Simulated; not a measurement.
Values are calculated unless marked as measured or tabulated.
Species: No+. Configuration: [Rn] 5f14 7s1. Code: a radial shooting solver on a logarithmic mesh with Libxc functionals. Model: scalar-relativistic Kohn-Sham, r2SCAN, spin-polarised, spherical densities, finite nucleus; open shells are filled with parallel spins first (spin-orbit coupling, left out, can overturn this in heavy ions); meta-GGA in the generalised Kohn-Sham scheme; Fermi nuclear charge, rms radius 5.9 fm (estimated from 0.836 A^(1/3) + 0.57 fm).

Unscreened Slater integrals over Kohn-Sham orbitals (cm^-1). They are taken over the spin-up orbitals. Empty in this configuration: 6d.

integral    value
F0(7s,7s)   57683
F0(7s,5f)   73192
G3(7s,5f)  3626.7
F0(7s,6p)   70773
G1(7s,6p)  7449.5
F0(7s,6s)   72468
G0(7s,6s)  2536.4
F0(7s,6d)   60879
G2(7s,6d)   26802
F0(5f,5f)  191660
F2(5f,5f)   93723
F4(5f,5f)   60917
F6(5f,5f)   44658
F0(5f,6p)  145430
F2(5f,6p)   61323
G2(5f,6p)   38670
G4(5f,6p)   28464
F0(5f,6s)  172950
G3(5f,6s)   51753
F0(5f,6d)   86509
F2(5f,6d)   21884
F4(5f,6d)   10570
G1(5f,6d)   11351
G3(5f,6d)  8222.6
G5(5f,6d)  6104.5
F0(6p,6p)  126760
F2(6p,6p)   68809
F0(6p,6s)  140760
G1(6p,6s)   84225
F0(6p,6d)   82801
F2(6p,6d)   33732
G1(6p,6d)   34111
G3(6p,6d)   20902
F0(6s,6s)  162970
F0(6s,6d)   85809
G2(6s,6d)   13943
F0(6d,6d)   66251
F2(6d,6d)   33131
F4(6d,6d)   21303

Time and hardware: the calculation behind this took 0.46 s on one thread (processor not recorded).
